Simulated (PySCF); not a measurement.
A side-by-side comparison of computed properties.

First species: C7H4F2O.
InChI=1S/C7H4F2O/c1-2-3-4-5-6-10-7(8)9/h1,5-7H/b6-5-

Second species: C₇H₄F₂O.
Numbering: `[CH:1]#[C:2][C@H:3]([c:4]1[cH:5][c:6]1=[O:7])[CH:8]([F:9])[F:10]` (hydrogens: H11 on C1; H12 on C3; H13 on C5; H14 on C8)

Levels: CAM-B3LYP/def2-SVPD for dipole moment, HOMO energy, LUMO energy, HOMO–LUMO gap, static isotropic polarisability and electronic spatial extent ⟨r²⟩ about the centre of nuclear charge; TDDFT CAM-B3LYP/def2-SVPD for lowest singlet excitation; TDA CAM-B3LYP/def2-SVPD for lowest triplet excitation (Tamm–Dancoff); GFN2-xTB for rotational constant A and rotational constant C. Geometries: GFN2-xTB. Each structure is a single optimised conformer of the isolated species, non-relativistic unless stated. Electronic properties by PySCF.

The conformers computed, where there is a choice (atom-mapped SMILES and torsion angles):
- `[CH:1]#[C:2][C:3]#[C:4]/[CH:5]=[CH:6]\[O:7][CH:8]([F:9])[F:10]`: C5–C6–O7–C8 -3°, C6–O7–C8–F9 -165°
- `[CH:1]#[C:2][C@H:3]([c:4]1[cH:5][c:6]1=[O:7])[CH:8]([F:9])[F:10]`: C2–C3–C4–C5 -123°, C2–C3–C8–F9 69°

Question: Which of the two has the higher rotational constant C, and by how much?

Answer: The second: 0.761 GHz against 0.612 GHz, a difference of 0.149 GHz.

Question: Which of the two has the higher HOMO–LUMO gap, and by how much?

Answer: The second: 8.39 eV against 7.40 eV, a difference of 0.99 eV.

Question: Which has the higher S1 energy?

Answer: The second: 4.52 eV against 4.31 eV, a difference of 0.21 eV.

Question: Which has the higher dipole moment?

Answer: The second: 4.08 D against 2.45 D, a difference of 1.63 D.

Question: Which has the higher HOMO energy?

Answer: The first: -8.15 eV against -8.50 eV, a difference of 0.35 eV.

Question: Which of the two has the higher LUMO energy, and by how much?

Answer: The second: -0.11 eV against -0.75 eV, a difference of 0.64 eV.

Question: Which of the two has the higher static isotropic polarisability, and by how much?

Answer: The first: 98.9 au against 79.1 au, a difference of 19.8 au.

Question: Which of the two has the higher rotational constant A, and by how much?

Answer: The first: 2.101 GHz against 1.747 GHz, a difference of 0.354 GHz.

On the first: The vertical singlet–triplet gap S1 − T1 is 1.33 eV (TDDFT singlet less Tamm–Dancoff triplet; S1: HOMO−1→LUMO, weight 0.48, beside HOMO→LUMO+1, weight 0.40; T1: HOMO→LUMO, weight 0.91). The dipole matches unit charges of opposite sign 0.51 Å apart (1 e·Å = 4.8032 D).

On the second: The principal polarisabilities are 60.9, 85.0 and 91.5 au; their mean is the isotropic value. The polarisability is 11.72 Å³ as a volume (1 au = 0.148185 Å³), or 1.10 au for each of the 72 electrons.

Of two timed runs behind this (TDDFT CAM-B3LYP/def2-SVPD; inputs of 14 atoms), the shorter needed 77 s of wall time and the longer 1.9 min, on one thread (processor not recorded).
